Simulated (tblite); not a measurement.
C5H9NOSi.
Cartesian coordinates in Å at the GFN2-xTB level; atoms count from 1:
```xyz
17
C5H9NOSi angstrom
C      0.995   -2.117   -1.199
C      0.463   -1.162   -0.699
C     -0.130   -0.004   -0.129
N      0.343    1.164   -0.182
Si     1.743    1.889   -0.862
C     -1.422   -0.224    0.636
C     -1.113   -1.065    1.886
O     -2.008    1.000    0.974
H      1.451   -2.958   -1.631
H      2.414    2.449    0.309
H      2.652    1.013   -1.607
H      1.179    2.916   -1.734
H     -2.128   -0.779    0.001
H     -0.713   -2.034    1.600
H     -2.028   -1.204    2.455
H     -0.389   -0.546    2.511
H     -1.317    1.675    0.856
```

Computed values, GFN2-xTB/tblite, gas phase, harmonic and unscaled. Errors from tens to a few hundred cm⁻¹ against measured bands are possible. Modes of hydrogen on silicon can be 10 to 20 % off. One conformer, not necessarily the lowest.

Harmonic wavenumbers (cm⁻¹): 45.9, 90.5, 92.7, 117.0, 139.2, 192.3, 206.8, 271.6, 293.0, 364.7, 401.7, 479.9, 512.8, 554.9, 606.4, 614.6, 657.9, 702.7, 711.5, 758.3, 799.8, 802.8, 909.3, 969.3, 1038.0, 1074.3, 1105.4, 1152.6, 1201.8, 1275.9, 1337.4, 1386.7, 1475.4, 1489.3, 1704.8, 2231.4, 2232.8, 2270.6, 2283.1, 2873.6, 3034.7, 3042.3, 3052.2, 3361.2, 3379.0.

A = 2105, B = 1275, C = 869.8 MHz; mass 127.045 u (most abundant isotopes); point group C1, symmetry number 1.

Q: Zero-point energy?

A: ½Σν̃ = 26649 cm⁻¹ = 76.19 kcal/mol.

Q: Give the ideal-gas entropy at 350 K and 1 bar in the rigid-rotor, harmonic-oscillator model (classical rotation).

A: Translation 41.25, rotation 29.79, vibration 38.22: S = 109.3 cal/(mol K).

Q: And Cp and H(350 K) − H(0)?

A: Cp = 45.45 cal/(mol K), of which vibrations give 37.50 (their classical limit is 45 R = 89.4); H(350 K) − H(0) = 9.74 kcal/mol without the zero-point energy, 6.96 from vibrations.

Q: What must be added to the electronic energy to get the Gibbs energy at 350 K and 1 bar?

A: ZPE + [H(350 K) − H(0)] − T·S = 76.19 + 9.74 − 38.24 = 47.69 kcal/mol.

Q: Which modes carry the vibrational entropy at 350 K?

A: 45.9 cm⁻¹: 5.30; 90.5 cm⁻¹: 3.96; 92.7 cm⁻¹: 3.92; 117.0 cm⁻¹: 3.46; 139.2 cm⁻¹: 3.12; 192.3 cm⁻¹: 2.51 cal/(mol K); the other 39 give 15.94 together.

Hindered rotation and anharmonicity are outside this model. Other conformers, if any are populated, would add a mixing term that is left out. The structure is chiral; the term R ln 2 for an equal mix with its mirror image is left out.

On Arm Neoverse N1, one thread (shared host), this took 1.0 s wall. The figure is for the frequency step alone.
